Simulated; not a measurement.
Program: an electronic-structure code.

Input file:

```yaml
crystal:
  periodic: [false, false, false]
  atoms:
    - { symbol: C, position_ang: [0.398006, -1.286858, 1.189165] }
    - { symbol: B, position_ang: [0.58569, 0.155125, 0.518068] }
    - { symbol: C, position_ang: [0.795716, 0.155227, -1.104784] }
    - { symbol: O, position_ang: [0.510722, 1.552967, -1.625034] }
    - { symbol: C, position_ang: [-0.59482, 0.676695, -1.35315] }
    - { symbol: "N", position_ang: [-0.946874, 0.789989, 0.167367] }
    - { symbol: H, position_ang: [-0.034903, -1.224585, 2.19777] }
    - { symbol: H, position_ang: [1.37149, -1.78461, 1.295242] }
    - { symbol: H, position_ang: [-0.239968, -1.960344, 0.598455] }
    - { symbol: H, position_ang: [1.198511, 0.945277, 1.137111] }
    - { symbol: H, position_ang: [1.311639, -0.502654, -1.826347] }
    - { symbol: H, position_ang: [-1.425403, 0.509065, -2.063615] }
    - { symbol: H, position_ang: [-1.18542, 1.77415, 0.464396] }
    - { symbol: H, position_ang: [-1.757285, 0.171256, 0.433957] }
basis:
  gaussian: { orbitals: STO-3G }
hamiltonian:
  xc: r2scan
  dispersion: d4
md:
  timestep: -0.5
  n_steps: 25
  ensemble: nvt_langevin
  temperature: 300.0
  initial_velocities: maxwell_boltzmann
  seed: 328673
  friction: 0.05
scf:
  lower_state_search: "off"
```

Run as:

```bash
$ dft run input.yaml --threads 1 --pin off --max-ram 2048MiB --backend cpu --events-out ev --progress --plain --runs-dir out
```

What happens when this is run?

The program refused the input.

```
Error: invalid value for `md.timestep`: must be finite and > 0; got -0.5 fs
```

Time and hardware: the r2SCAN-D4/STO-3G dynamics run behind this (14 atoms in its input) lasted 0.02 s of wall time on one thread of Arm Neoverse V2. The host was shared with other jobs. The program was a development build.
